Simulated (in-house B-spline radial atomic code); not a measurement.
Rn⁸⁺. Computed with a B-spline radial atomic code. Model: all-electron spherical atom, spin shells full or empty, radial basis limit, no spin-orbit coupling, Breit or QED, empty-state partial waves extrapolated as (l+1/2)^-4, RPA, G0W0 and static COHSEX of the highest shell as one setting changes (uncorrelated shells keep exact exchange).

Empty levels are discrete states of a finite basis, so the steps are uneven.

Without the two-electron picture change, core correlation of heavy ions comes too large.

Given: element Rn; charge 8; filled core Xe; hamiltonian one-electron scalar X2C; mean-field start r2SCAN; highest l of empty states 9; nuclear rms radius 5.6915 fm; lowest nl shells left uncorrelated 11; highest mean-field shell 5d; box radius 7.7 bohr.

Shell: 4f 7 7, 5d 5 5 (electrons up and down).

| highest empty level kept (hartree) | RPA correlation energy (hartree) | G0W0 level (eV) | G0W0 minus most complete (meV) | COHSEX level (eV) | linearised minus solved G0W0 (meV) |
| --- | --- | --- | --- | --- | --- |
| 27 | -0.79439 | -157.05 | 280.3 | -159.62 | -10.6 |
| 54 | -0.85822 | -157.24 | 87.8 | -160.18 | -11 |
| 94.5 | -0.88087 | -157.31 | 21.6 | -160.36 | -11.2 |
| 162 | ? | ? | ? | ? | ? |
| 270 | -0.88731 | -157.33 | 3.9 | -160.43 | -11.2 |
| 486 | -0.88813 | -157.33 | 1.5 | -160.44 | -11.2 |
| 810 | -0.88843 | -157.33 | 0.5 | -160.44 | -11.2 |
| 1620 | -0.88854 | -157.33 | 0.2 | -160.44 | -11.2 |
| 3240 | -0.88858 | -157.33 | 0.1 | -160.44 | -11.2 |
| 6750 | ? | ? | ? | ? | ? |
| 16200 | -0.8886 | -157.33 | 0 | -160.44 | -11.2 |
| 54000 | -0.88861 | -157.33 | 0 | -160.44 | -11.2 |

Task: What follows for highest empty level kept = 162?

Result: RPA correlation energy -0.88559 hartree; G0W0 level -157.32 eV; G0W0 minus most complete 8.7 meV; COHSEX level -160.41 eV; linearised minus solved G0W0 -11.2 meV.

Task: What follows for highest empty level kept = 6750?

Result: RPA correlation energy -0.8886 hartree; G0W0 level -157.33 eV; G0W0 minus most complete 0 meV; COHSEX level -160.44 eV; linearised minus solved G0W0 -11.2 meV.

Cost: 12 timed runs behind this took 0.8 to 1 s of wall time each (median 0.9 s), on one thread of Intel Xeon Platinum 8488C (Sapphire Rapids). The hosts were shared, so the times are rough.
